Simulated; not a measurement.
All-electron atom: Mn2+ in [Ar] 3d5. Method: Dirac Kohn-Sham, RPBE, spin-unpolarised, spherical densities, point nucleus; open shells fill j = l - 1/2 first; computed with a radial shooting solver on a logarithmic mesh with Libxc functionals.

X-ray form factor f0, the Fourier transform of the density (f0(0) = 23):

sin(theta)/lambda (1/angstrom)  f0 (electrons)
0.05                                    22.698
0.1                                     21.847
0.15                                    20.584
0.2                                     19.077
0.25                                    17.476
0.3                                     15.895
0.4                                     13.060
0.5                                     10.847
0.6                                      9.251
0.8                                      7.375
1                                        6.358
1.25                                     5.393
1.5                                      4.482
2                                        2.961

The run behind this took 0.13 s of wall time on one thread of Intel Xeon Platinum 8259CL. The host was shared with other jobs.
